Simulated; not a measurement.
Reaction (formal exchange of groups at the Si–C bond): `[SiH3]C(Cl)Br` + `C=[CH][Al]([F])[F]` → `C=[CH][Al]([F])[SiH3]` + `FC(Cl)Br`

Program: an electronic-structure code. Geometries: PBE0-D4/def2-TZVP. ΔE: electronic, gas phase. CCSD(T)/CBS is the MP2 limit (def2-TZVPP, def2-QZVPP) plus CCSD(T) − MP2 in def2-TZVPP, frozen cores. Functionals use def2-TZVPP. B3LYP here is the variant with VWN-RPA as its local correlation; programs differ in this. For Br outer-core shells are correlated without core-valence functions, which leaves a few kJ/mol of doubt a bond. Scalar relativity is left out up to krypton. Each species was taken in one conformer, which may not be the lowest.

```tsv
level	ΔE (kJ/mol)	difference from CCSD(T)/CBS
ωB97X-V	242.0	-20.9
B2PLYP	255.8	-7.1
r2SCAN	240.7	-22.2
B3LYP	242.8	-20.1
MP2/def2-TZVPP	275.2	12.3
SCS-MP2/def2-TZVPP	270.0	7.1
CCSD(T)/def2-TZVPP	255.5	-7.4
HF/def2-QZVPP	262.4	-0.5
SCS-MP2/def2-QZVPP	275.6	12.7
HF/CBS(def2)	262.8	-0.1
CCSD(T)/CBS	262.9	0
```

Largest T1 diagnostic among the species: 0.013.

The D4 term adds +4.4 kJ/mol with B3LYP and +2.0 kJ/mol with PBE0; it sums over pairs of atoms, weighted by their polarisabilities, and B3LYP, whose exchange is more repulsive, gets the larger term. From PBE to PBE0 (25 % exact exchange), in def2-TZVPP and without D4, ΔE moves by +11.1 kJ/mol.

CCSD(T)/CBS has its own doubt, a few kJ/mol and more with outer-core shells, so smaller differences from it don't rank the levels.

Wall-clock times of runs on species here (5 to 11 atoms): PBE0-D4/def2-TZVPP single point (4 runs), 2.4 to 3 s each on 2 to 4 threads; PBE0-D4/def2-TZVP vibrational analysis (2 runs), 66 s to 1.9 min each on 2 threads. They ran on Arm Neoverse V2 or Intel Xeon at 2.8 GHz (where recorded). Some hosts were shared with other jobs. The program was a development build.
